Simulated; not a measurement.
One change: `F[SiH2][CH2][AlH2]` becomes `C[SiH2]C[SiH2]F`.

PBE0-D4/def2-TZVP geometries, multiplicity 1. Each molecule was computed in one conformer, which needn't be the lowest.

```csv
property,`F[SiH2][CH2][AlH2]`
HOMO energy (ωB97M-V/def2-TZVPP) / eV,-10.69
HOMO energy (B3LYP/def2-TZVPP) / eV,-8.26
HOMO–LUMO gap (ωB97M-V/def2-TZVPP) / eV,10.57
size of the dipole moment (B3LYP/def2-TZVPP) / D,1.43
HOMO–LUMO gap (PBE0/def2-TZVPP) / eV,6.77
HOMO–LUMO gap (B3LYP/def2-TZVPP) / eV,6.32
```

Question: Give the same properties after the change, and the shifts. (Best estimate.)

Answer: the program gave:
| property | `C[SiH2]C[SiH2]F` | shift |
| --- | --- | --- |
| HOMO energy (ωB97M-V/def2-TZVPP) / eV | -10.85 | -0.16 |
| HOMO energy (B3LYP/def2-TZVPP) / eV | -8.46 | -0.20 |
| HOMO–LUMO gap (ωB97M-V/def2-TZVPP) / eV | 12.82 | 2.25 |
| size of the dipole moment (B3LYP/def2-TZVPP) / D | 1.33 | -0.10 |
| HOMO–LUMO gap (PBE0/def2-TZVPP) / eV | 8.98 | 2.21 |
| HOMO–LUMO gap (B3LYP/def2-TZVPP) / eV | 8.55 | 2.23 |

With PBE0 the HOMO falls by 0.16 eV and the LUMO rises by 2.05 eV, so the gap widens by about 2.21 eV. PBE moves the HOMO by -0.14 eV and ωB97M-V by -0.16 eV. Dipoles are sizes alone; their direction can turn.

B3LYP here is the variant with VWN-RPA as its local correlation; programs differ in this.

Positive LUMOs are unbound, so they and the gaps depend on the basis.

Wall times of runs on species here (10 to 14 atoms): PBE0-D4/def2-TZVPP single point (2 runs), 4.3 to 4.7 s each on 2 to 4 threads; B97M-V/def2-TZVPP single point, 13 s on 2 threads; PBE0-D4/def2-TZVP relaxation (2 runs), 46 to 58 s each on 2 to 4 threads; PBE0-D4/def2-TZVP vibrational analysis, 2.9 min on 2 threads. The processor was Arm Neoverse V1. The hosts were shared, so the times are rough. The program was a development build.
